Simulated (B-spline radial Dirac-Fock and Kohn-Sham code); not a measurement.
# Scattering functions of No²⁰⁺

System: the No²⁰⁺ ion in the configuration [Xe] 4f14 5d10 5f2 6s2.

The computed values come from a B-spline atomic structure program: relativistic Hartree-Fock (Dirac-Fock) wave functions, averaged over the configuration. f₀ is the Fourier transform of the spherical electron density, S the Waller-Hartree incoherent function, and s = sin θ/λ. The electron scattering factor follows from the Mott-Bethe formula f_e = 0.023934 Å⁻¹·(Z − f₀)/s².

```
s (Å⁻¹)      f₀       S  f_e (Å)
      0  82.000   0.000        –
    0.1  80.899   1.018   50.504
   0.12  80.425   1.441   35.860
   0.14  79.872   1.924   27.021
   0.17  78.905   2.742   19.127
    0.2  77.784   3.649   14.490
   0.24  76.080   4.954   10.770
   0.29  73.670   6.665    8.062
   0.34  71.029   8.395    6.412
   0.41  67.102  10.774    4.969
   0.49  62.522  13.402    3.935
   0.58  57.539  16.269    3.163
   0.69  51.986  19.667    2.514
   0.83  45.989  23.760    1.946
   0.99  40.499  28.076    1.502
   1.18  35.374  32.733    1.145
   1.41  30.411  37.579    0.862
   1.68  25.620  42.130    0.648
   2.01  20.959  46.628    0.480
    2.4  17.098  51.180    0.353
   2.87  14.320  55.966    0.255
   3.42  12.337  60.590    0.183
   4.09  10.338  64.740    0.131
```

f₀ starts at the number of electrons, 82, and has fallen to half at s ≈ 0.98 Å⁻¹. The sum of ⟨r²⟩ over the electrons is 15.17 bohr². For an ion f_e diverges as s goes to zero, because of the net charge.
